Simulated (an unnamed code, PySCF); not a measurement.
Energy difference 4 R1 → 2 P1 + P2, each structure at its B3LYP-D3(BJ)/def2-SVP stationary point, reached from a drawn start (curvature not checked).
R1, AlBr2 (SMILES [Br][Al][Br]) (charge 0, multiplicity 2):
```xyz
3

Al     0.00369     0.00506    -0.76311
Br     1.97369    -0.00627     0.39110
Br    -1.97739     0.00121     0.37201
```
P1: AlBr (SMILES [Al][Br]), charge 0, multiplicity 1.
P2, Al2Br6 (SMILES [Br][Al-]1([Br])[Br+][Al-]([Br])([Br])[Br+]1) (charge 0, multiplicity 1, Z-matrix in Å and degrees):
```
Al
Br 1 2.2484
Br 1 2.2484 2 122.25
Br 1 2.4542 2 109.43 3 129.78
Br 1 2.4542 2 109.43 4 100.45
Al 5 2.4542 1 87.10 2 -111.72
Br 6 2.2484 5 109.43 1 -111.85
Br 6 2.2484 7 122.25 5 129.78
```

P less R. No zero-point or thermal terms; singlets are restricted closed shells; open shells are unrestricted; no spin–orbit coupling.

Correlated levels freeze the cores. In cc and def2 sets filled d and f shells under p-block atoms count as core.

Programs: unnamed code; PySCF for the D3/D4 terms. No computed number here is a measurement.

```json
[
 {"level": "HF/def2-SVP", "reaction energy (eV)": "-3.178"},
 {"level": "HF/def2-QZVPP", "reaction energy (eV)": "-2.994"},
 {"level": "SVWN5/def2-TZVPP", "reaction energy (eV)": "-4.951"},
 {"level": "BLYP-D3(BJ)/def2-TZVPP", "reaction energy (eV)": "-4.569"},
 {"level": "r2SCAN-D3(BJ)/def2-TZVPP", "reaction energy (eV)": "-4.116"},
 {"level": "PBE0/def2-TZVPP", "reaction energy (eV)": "-4.275"},
 {"level": "wB97X-V/def2-TZVPP", "reaction energy (eV)": "[?]"},
 {"level": "SCS-MP2/def2-TZVPP", "reaction energy (eV)": "[?]"},
 {"level": "CCSD/def2-TZVPP", "reaction energy (eV)": "[?]"}
]
```

Q: Complete the blanks.

A: 
- wB97X-V/def2-TZVPP, reaction energy (eV): -5.003
- SCS-MP2/def2-TZVPP, reaction energy (eV): -4.960
- CCSD/def2-TZVPP, reaction energy (eV): -4.867
